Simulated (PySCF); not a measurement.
## Frontier orbitals and the lowest excitations

Species: C₃H₈AlNO.
Structure used (PBE0-D3(BJ)/def2-SVP), in Å, numbered top down from 1:
```
atom  x, y, z in Å
C1     3.0338    0.9263   -0.2545
C2     1.8176    0.2106    0.0593
N3     0.8480   -0.3575    0.3099
Al4   -0.8954   -1.3892    0.6790
O5    -1.8488   -0.8893   -0.6738
C6    -2.6637    0.1999   -0.8999
H7     3.6323    0.3477   -0.9723
H8     2.7850    1.9022   -0.6949
H9     3.6190    1.0838    0.6625
H10   -0.3221   -2.8729    0.5705
H11   -1.2686   -0.7463    2.0999
H12   -3.0204    0.6861    0.0325
H13   -2.1534    0.9877   -1.4934
H14   -3.5647   -0.0899   -1.4742
```

Level of theory: TDDFT PBE0/def2-SVPD, vertical, gas phase, core orbitals frozen in the response (PySCF 2.14.0, density-fitted response routines).

Frontier orbitals with the atoms that hold most of them (Löwdin shares over 4%, at most four atoms; ? is withheld):

```csv
orbital,ε (eV),atoms
LUMO+2,-0.34,"C1 35%, C2 23%, H9 10%, H7 10%"
LUMO+1,-0.90,"N3 36%, C2 34%, C1 13%, H7 7%"
LUMO,-0.95,?
HOMO,-6.87,?
HOMO-1,-6.96,"O5 60%, C6 15%, H13 8%, Al4 6%"
HOMO-2,-7.55,"O5 29%, Al4 21%, H10 20%, C6 11%"
HOMO-3,-8.82,"Al4 34%, H11 25%, H10 20%, O5 9%"
```

Question: Give the leading atoms of the HOMO.

Answer: O5 (bonded to Al and C) 35%; H11 (bonded to Al) 21%; Al4 (bonded to N, O and 2 H) 20%; H10 (bonded to Al) 9%. By element: oxygen 35%, hydrogen 30% or more, aluminium 20%.

Question: Which atoms hold the LUMO, and with what shares?

Answer: N3 (bonded to Al and C) 36%; C2 (bonded to C and N) 34%; C1 (bonded to C and 3 H) 13%; H9 (bonded to C) 5%. By element: carbon 46% or more, nitrogen 36%, hydrogen 5% or more.

Question: How does S1 compare with the orbital gap of 5.91 eV?

Answer: S1 is at 4.87 eV (f = 0.0020), 1.05 eV below the gap, made of HOMO→LUMO (98%). Without the coupling terms of the response equations the lowest excitation would equal the gap.

Question: Give energy, strength and leading configuration of S1, S2, S4, S5 and S6, and follow the Löwdin shares of the leading atoms from the occupied to the empty orbital.

Answer: 
- S1 (4.87 eV, f 0.0020), HOMO→LUMO (98%): O5 35% → at most 6%, H11 21% → at most 6%, N3 at most 10% → 36%, C2 at most 10% → 34%
- S2 (5.01 eV, f 0.0075), HOMO-1→LUMO (72%): O5 60% → at most 6%, C6 15% → at most 6%, N3 at most 6% → 36%, C2 at most 6% → 34%
- S4 (5.11 eV, f 0.031), HOMO-1→LUMO+1 (79%): O5 60% → at most 8%, C6 15% → at most 8%, N3 at most 6% → 36%, C2 at most 6% → 34%
- S5 (5.58 eV, f 0.0088), HOMO-2→LUMO (89%): O5 29% → at most 6%, Al4 21% → at most 6%, N3 at most 12% → 36%, C2 at most 12% → 34%
- S6 (5.74 eV, f 0.064), HOMO-2→LUMO+1 (89%): O5 29% → at most 8%, Al4 21% → at most 8%, N3 at most 12% → 36%, C2 at most 12% → 34%

Time: 2.4 min of wall time. Hardware: one thread of an Arm Neoverse V1 (shared host).

One conformer stands for the species.
